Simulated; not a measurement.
Reactions of `FCOBO[SiH3]`.

Gas-phase electronic energies from the program, PBE0-D4/def2-TZVP geometries. CCSD(T)/CBS adds triple-zeta CCSD(T) − MP2 to the extrapolated MP2 energy (def2 sets, frozen cores). This one scheme is used for every species. DFT in def2-TZVPP. B3LYP here is the variant with VWN-RPA as its local correlation; programs differ in this. Each species was taken in one conformer, which may not be the lowest.

```
                                                 reaction  B2PLYP (kJ/mol)  PBE-D4 (kJ/mol)  B3LYP-D4 (kJ/mol)  HF/CBS(def2) (kJ/mol)  CCSD(T)/CBS(def2) (kJ/mol)
                          `FCOBO[SiH3]` → `OB([SiH3])OCF`              121               94                117                    148                         117
                          `FCOBO[SiH3]` → `B[Si](O)(F)OC`               -6               -1                 -5                     -5                         -19
                  `FCOBO[SiH3]` + H–F → `FBOCF` + silanol              -13              -11                 -9                    -17                          -4
`FCOBO[SiH3]` + `S[SiH2]Cl` → `[SiH3]S[SiH2]Cl` + `OBOCF`               29                8                 25                     47                          23
```

Largest T1 diagnostic: 0.013, for `OB([SiH3])OCF`.

Wall times of runs on species here (2 to 12 atoms): PBE-D4/def2-TZVPP single point (9 runs), 0.2 to 4.2 s each; CCSD(T)/def2-TZVPP single point (9 runs), 0.25 s to 5.8 min each. They ran on 2 to 4 threads of various Arm Neoverse and Intel Xeon processors (where recorded). Some hosts were shared, so the times are rough. The program was a development build.
